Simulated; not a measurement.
A further run on C17H28O.

```yaml
crystal:
  periodic: [false, false, false]
  atoms:
    - {symbol: C, position_ang: [-2.216988, -0.353147, -1.666491]}
    - {symbol: C, position_ang: [-0.507627, -0.514507, -3.504773]}
    - {symbol: C, position_ang: [-0.457301, -2.113305, -1.564450]}
    - {symbol: O, position_ang: [-0.407478, -0.213781, -0.047991]}
    - {symbol: C, position_ang: [1.332723, -0.331944, -1.767349]}
    - {symbol: C, position_ang: [-0.642994, -0.674519, 3.913002]}
    - {symbol: C, position_ang: [1.685691, -0.615222, 2.769971]}
    - {symbol: C, position_ang: [-0.425183, 1.424574, -1.870949]}
    - {symbol: C, position_ang: [1.614043, 1.791647, -0.424315]}
    - {symbol: C, position_ang: [-0.652314, 1.626767, 2.753813]}
    - {symbol: C, position_ang: [-1.373303, -1.321779, -2.517256]}
    - {symbol: C, position_ang: [-1.264166, 0.572370, -0.894715]}
    - {symbol: C, position_ang: [-1.405234, 0.378853, 3.061363]}
    - {symbol: C, position_ang: [0.411850, 0.450430, -2.734195]}
    - {symbol: C, position_ang: [0.423941, -1.116148, -0.797130]}
    - {symbol: C, position_ang: [2.301361, 0.616243, -1.033369]}
    - {symbol: C, position_ang: [0.465276, -1.442575, 3.179558]}
    - {symbol: C, position_ang: [0.479615, 2.439144, -1.144797]}
    - {symbol: H, position_ang: [-2.895478, 0.250630, -2.305841]}
    - {symbol: H, position_ang: [-2.849027, -0.914327, -0.946992]}
    - {symbol: H, position_ang: [-1.157186, 0.058413, -4.201518]}
    - {symbol: H, position_ang: [0.104073, -1.203212, -4.127021]}
    - {symbol: H, position_ang: [-1.060427, -2.702262, -0.842275]}
    - {symbol: H, position_ang: [0.180558, -2.827596, -2.127166]}
    - {symbol: H, position_ang: [1.422973, 0.147888, 2.011176]}
    - {symbol: H, position_ang: [1.926766, -1.073832, -2.345105]}
    - {symbol: H, position_ang: [-1.388642, -1.409003, 4.289538]}
    - {symbol: H, position_ang: [-0.220434, -0.179018, 4.816756]}
    - {symbol: H, position_ang: [2.480147, -1.260400, 2.338767]}
    - {symbol: H, position_ang: [2.125767, -0.086245, 3.641630]}
    - {symbol: H, position_ang: [-1.132841, 1.979981, -2.524970]}
    - {symbol: H, position_ang: [2.074431, 2.302936, 0.435407]}
    - {symbol: H, position_ang: [-0.182205, 1.781320, 1.771284]}
    - {symbol: H, position_ang: [-0.425306, 2.349416, 3.555627]}
    - {symbol: H, position_ang: [-2.036328, -2.016800, -3.074515]}
    - {symbol: H, position_ang: [-1.824989, 1.229295, -0.196787]}
    - {symbol: H, position_ang: [-1.723025, -0.110217, 2.116556]}
    - {symbol: H, position_ang: [-2.332844, 0.637342, 3.625065]}
    - {symbol: H, position_ang: [1.034928, 1.031941, -3.449747]}
    - {symbol: H, position_ang: [1.038697, -1.635988, -0.033067]}
    - {symbol: H, position_ang: [2.878934, 0.056152, -0.266240]}
    - {symbol: H, position_ang: [3.063696, 0.957132, -1.784441]}
    - {symbol: H, position_ang: [0.026611, -1.923109, 2.276654]}
    - {symbol: H, position_ang: [0.796464, -2.277609, 3.836349]}
    - {symbol: H, position_ang: [-0.124628, 3.065496, -0.452624]}
    - {symbol: H, position_ang: [0.866998, 3.152375, -1.921326]}
basis:
  gaussian: {orbitals: cc-pVDZ, point_charges: [{charge: 2.00, position_ang: [6.182, 0.306, -0.040]}]}
magnetization: {spin_polarized: true, initial_magnetization: 2}
hamiltonian: {xc: {name: B3LYP}}
accuracy: high
```

```sh
$ dft run in.yaml --threads 2 --pin off --events-out ev --progress --plain --max-ram 22528MiB --backend cuda --devices 0, --max-vram 18GiB
```

Output, abridged:

```
Functional definition: B3LYP
10105 factors; integrals over basis functions are off by at most 9.2e-8 eV
mean field evaluation 1: about -20105.2816 eV, gradient 7.1e1 eV
mean field evaluation 2: about -20082.6362 eV, gradient 9.9e1 eV
mean field evaluation 4: about -20131.1870 eV, gradient 5.0e0 eV
mean field evaluation 8: about -20132.1578 eV, gradient 6.4e-1 eV
mean field evaluation 16: about -20132.1596 eV, gradient 1.6e-3 eV
mean field evaluation 32: about -20132.1596 eV, gradient 3.8e-8 eV
mean field -20132.15958330 eV, -739.8432186183 hartree, gradient 3.8e-8 eV, S^2 2.008408; 0 other end points of the search recorded, 0 dependent functions left out
reference -20132.15966319 eV, -739.8432215544 hartree; 70, 68 occupied and 322, 324 virtual orbitals, 10105 factors
Total energy: -20132.15966319 eV, -739.8432215544 hartree
```

It took 20 s on 2 threads of AMD EPYC 7R13 on a shared host and a share (18 GiB) of an NVIDIA H100 80GB HBM3, peak host memory 2.7 GiB.

B3LYP takes the VWN-RPA correlation.
